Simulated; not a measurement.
All-electron atom: Li I in [He] 2s1.

All-electron calculation, non-relativistic Kohn-Sham, PBE, spin-polarised, spherical densities, point nucleus; open shells are filled with parallel spins first. Program: a radial shooting solver on a logarithmic mesh with Libxc functionals.

Energy parts (hartree):
| part | energy |
|---|---|
| total | -7.46218 |
| kinetic | 7.41580 |
| electron-nucleus | -17.12696 |
| Hartree | 4.05129 |
| exchange-correlation | -1.80231 |

Orbitals (lengths in bohr, moments of r in powers of bohr; <r^-3> diverges for s and p1/2; r(90%) holds 90 % of the orbital's charge):
orbital  occ.  eigenvalue (hartree)   <r^4>     <r>  r(90%)  <r^-3>
1s up       1              -1.90129  0.6041  0.5819    1.06       -
1s down     1              -1.89298  0.5988  0.5816    1.06       -
2s up       1              -0.11862   531.5   3.790    5.94       -

The highest occupied level is 2s up at -3.228 eV. Summed over all electrons, <r^2> = 17.96 bohr^2, which gives a Langevin (diamagnetic) susceptibility term of -14.2 x 10^-6 cm^3/mol. The spin density at the nucleus is 0.2220 e/bohr^3 (1s 0.0027, 2s 0.2193), a Fermi contact field of 11.6 T. For comparison, the ionisation energy in NIST's Atomic Spectra Database is 5.392 eV (measured). In exact Kohn-Sham theory the highest level is minus the ionisation energy, but local and semilocal functionals leave it too shallow, through self-interaction and a potential that decays too fast; potentials with the right tail come closer.

Time and hardware: the run behind this took 0.06 s on one thread (processor not recorded).
